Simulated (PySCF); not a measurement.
## Dipole moment and polarisability of `NCC[SiH2]N[SiH2]F`

C2H11FN2Si2.
Atom-mapped SMILES: `[NH2:1][CH2:2][CH2:3][SiH2:4][NH:5][SiH2:6][F:7]` (hydrogens: H8, H9 on N1; H10, H11 on C2; H12, H13 on C3; H14, H15 on Si4; H16 on N5; H17, H18 on Si6)

Cartesian coordinates in Å at the GFN2-xTB level; atoms count from 1:
```
atom  x, y, z in Å
N1    -2.8510    0.0058    0.7847
C2    -2.4710    0.4006   -0.5578
C3    -1.0178    0.8631   -0.7128
Si4    0.2359   -0.4553   -0.1703
N5     1.7929    0.0887   -0.6911
Si6    3.3096   -0.6740   -0.4302
F7     4.3730    0.3189   -1.1167
H8    -2.6344    0.7520    1.4375
H9    -2.3250   -0.8117    1.0720
H10   -2.6553   -0.4538   -1.2138
H11   -3.1505    1.2057   -0.8584
H12   -0.8764    1.7744   -0.1256
H13   -0.8522    1.1385   -1.7560
H14   -0.0782   -1.7610   -0.7686
H15    0.2989   -0.6080    1.2905
H16    1.8158    0.8851   -1.3068
H17    3.4367   -1.9390   -1.1362
H18    3.6403   -0.7239    0.9830
```

Level: PBE0/def2-SVPD (PySCF), static field, nuclei fixed, core orbitals frozen in the response. The polarisability tensor in these axes (au):

```
x   109.36  -5.74  -1.99
y    -5.74  82.57  -1.84
z    -1.99  -1.84  82.39
```

Problem. What are the eigenvalues, a third of the trace, and Δα (Δα² = ½Σ(αi − αj)² over the three pairs)?

Solution. Principal values 79.60, 84.09 and 110.62 au; mean 91.44 au = 13.55 Å³ = 15.08 × 10⁻⁴⁰ C²·m²/J; Δα = 29.04 au (32 % of the mean).

Problem. What is the dipole moment, and where does it point?

Solution. (-0.57, 0.37, -0.01) D, 0.68 D in size, pointing from the negative to the positive side. Measured along this direction, the outermost atoms are H17 at the negative end and H11 at the positive end.

Problem. Rayleigh depolarisation ratio (linearly polarised light, static tensor)?

Solution. ρ = 3Δα²/(45ᾱ² + 4Δα²) = 2529.4/(376243 + 3372.5) = 0.00666.

Problem. Along which axes do the principal values lie, and how far do the nuclei extend along each?

Solution. Largest value along (0.98, -0.20, -0.06), where the nuclei span 7.55 Å; middle along (-0.08, -0.63, 0.77), 3.53 Å; least along (0.19, 0.75, 0.63), 2.92 Å. The response follows the extents in order.

Problem. Sum over states: ᾱ = Σ f/ω², ω in Eh. What share falls to these 8 lowest TDDFT singlets (eV, f)? 5.88, 0.0103; 5.98, 0.0070; 6.37, 0.0053; 6.49, 0.0104; 6.60, 0.0024; 7.08, 0.0024; 7.11, 0.0117; 7.49, 0.0236.

Solution. They add up to 1.20 au, 1.3 % of the 91.44 au; the largest single term is 0.31 au, from the state at 7.49 eV. Terms in order: 0.22, 0.14, 0.10, 0.18, 0.04, 0.03, 0.17, 0.31 au. Higher excitations give the rest. The strengths listed sum to 0.073.

Problem. Find the Langevin capture rate constant for NO+ (29.998 u) meeting this molecule (138.044 u), k = 2.342 × 10⁻⁹ cm³/s × √(α in Å³ / reduced mass in u).

Solution. The reduced mass is 24.64 u, so k = 1.74 × 10⁻⁹ cm³/s. The formula leaves out the permanent dipole, which adds to the capture rate.

One conformer (not necessarily the lowest) at the GFN2-xTB geometry, without solvent, vibrations or thermal averaging.

The run behind these numbers computed excited states as well. The run took 88 s of wall time on one thread of an Arm Neoverse N1, no GPU, shared host, and the process peaked at 0.98 GiB of memory.
